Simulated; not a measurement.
CH3F2OSi, SMILES `[CH2][Si](O)(F)F` radical. Charge 0, multiplicity 2. The structure was optimised at the PBE0-D4/def2-TZVP level. It is one conformer, not always the lowest.

```xyz
8

C     0.618   -1.201    0.365
Si   -0.140    0.277   -0.366
O    -0.652    1.242    0.828
F     0.878    1.049   -1.310
F    -1.342   -0.101   -1.332
H     0.682   -1.341    1.437
H     1.034   -2.000   -0.239
H    -1.078    2.074    0.617
```

(1) What is the dipole moment at B3LYP/def2-TZVPP? (An estimate is asked.)

(2) And with PBE, r2SCAN, ωB97M-V? (An estimate is asked.)

(3) Give the Mulliken charges with B3LYP, PBE, ωB97M-V in def2-TZVPP. (An estimate is asked.)

Answers

(1) The program gave: 1.11 D, with components (0.00, -0.01, 1.11) D in this frame, pointing from negative to positive charge.

(2) The calculation gave: PBE 1.08 D, r2SCAN 1.09 D, ωB97M-V 1.10 D.

(3) Computed: 
| atom | B3LYP | PBE | ωB97M-V |
| --- | --- | --- | --- |
| C1 | -0.34 | -0.30 | -0.39 |
| Si2 | 0.90 | 0.75 | 0.89 |
| O3 | -0.38 | -0.34 | -0.37 |
| F4 | -0.31 | -0.27 | -0.30 |
| F5 | -0.31 | -0.27 | -0.30 |
| H6 | 0.13 | 0.12 | 0.15 |
| H7 | 0.12 | 0.11 | 0.14 |
| H8 | 0.20 | 0.20 | 0.19 |

B3LYP here is the variant with VWN-RPA as its local correlation; programs differ in this.

Wall times of runs on this molecule (8 atoms): PBE0-D4/def2-TZVPP single point, 3.2 s; B97M-V/def2-TZVPP single point, 9 s; wB97M-V/def2-TZVPP single point, 10 s; PBE0-D4/def2-TZVP vibrational analysis, 86 s; PBE0-D4/def2-TZVP relaxation, 2.5 min. They ran on 4 threads of Arm Neoverse V2. The hosts were shared, so the times are rough. The program was a development build.
